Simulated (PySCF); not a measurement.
Cu(hfac)(PH3), C5H4CuF6O2P (singlet state).
Cartesian coordinates in Å at the PBE0-D3(BJ)/def2-SVP level; atoms count from 1:
```
atom  x, y, z in Å
Cu1   -0.8561   -1.2884    0.8660
O2     0.7573   -1.2508   -0.2879
C3     1.2112   -0.2017   -0.7940
C4     2.4697   -0.4369   -1.6451
F5     2.2118   -1.3226   -2.6047
F6     3.4454   -0.9277   -0.8820
F7     2.9238    0.6748   -2.2245
C8     0.7259    1.1085   -0.6747
C9    -0.4056    1.4286    0.0892
C10   -0.8617    2.8954    0.1320
F11   -2.1056    2.9949   -0.3324
F12   -0.0879    3.7026   -0.5931
F13   -0.8537    3.3396    1.3864
O14   -1.1313    0.6696    0.7681
H15    1.2446    1.9071   -1.1986
P16   -1.9227   -2.9186    1.8061
H17   -1.2093   -3.9939    2.3984
H18   -2.7915   -3.6977    0.9979
H19   -2.8271   -2.6894    2.8773
```

Method used: PBE0-D3(BJ)/def2-SVP geometry optimisation, gas phase (PySCF 2.14.0).

(1) Which atoms are bound to Cu1, and at what distances?

(2) List the angles at Cu1.

(3) What is the shape at Cu1?

(4) What are the other bond lengths?

(5) Give some angles away from the centre.

(6) What are the rotational constants (commonest isotopes, rigid rotor)?

Results:

(1) 3 atoms: O14 1.980 Å, O2 1.984 Å, P16 2.163 Å. The nearest atom not counted as bound is C9, at 2.86 Å (others tie with it).

(2) 
```tsv
angle	degrees	distance of the outer atoms (Å)
O14–Cu1–P16	134.3	3.82
O2–Cu1–P16	131.9	3.79
O2–Cu1–O14	93.8	2.89
```

(3) Planar: angles 134.3°, 131.9° and 93.8°, sum 360.0°, 0.02 Å off the plane of its three neighbours.

(4) O2–C3, C9–O14 1.250 Å; C3–C4, C9–C10 1.537 Å; C3–C8, C8–C9 1.402 Å; C4–F5 and 5 like bonds 1.332 Å. (A selection.)

(5) Cu1–O2–C3 123.1°, O2–C3–C4 113.1°, O2–C3–C8 128.6°, C4–C3–C8 118.3°, C3–C4–F5 110.0°, C3–C4–F7 113.1°, F5–C4–F6 108.0°, C3–C8–C9 122.6°.

(6) A = 375.1, B = 354.7, C = 195.1 MHz: an asymmetric top.

Charge 0, singlet. Not checked by PBE0-D3(BJ)/def2-SVP frequencies.

The PBE0-D3(BJ)/def2-SVP geometry optimisation behind this (19 atoms in its input) needed 8.8 min on 2 threads of AMD EPYC 9R45, with a peak memory of 1.9 GiB. The host was shared with other jobs.
